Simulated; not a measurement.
Harmonic frequencies (cm⁻¹) at PBE0-D4/def2-TZVP from the program: 43, 81, 85, 106, 171, 184, 206, 281, 308, 326, 509, 700, 989, 1108, 1124, 1149, 1272, 1434, 1466, 1470, 1501, 1763, 3041, 3075, 3127, 3135, 3197.

Each molecule was computed in one conformer, which needn't be the lowest.

(1) Which molecule is it?
A. `[CH2][N](C)[In]([Cl])[Cl]`•
B. `C=[CH][GeH][Cl]`•
C. `[SiH3][N][SiH3]`•
D. `C[CH]CF`•

Answers

(1) A.

Wall-clock times of runs on species here: PBE0-D4/def2-TZVP vibrational analysis (4 runs), 46 s to 2.1 min each. They ran on 2 to 4 threads of Arm Neoverse V1 (where recorded), plus one NVIDIA H100 GPU for one of the runs. Some shared hosts and GPUs; development build.
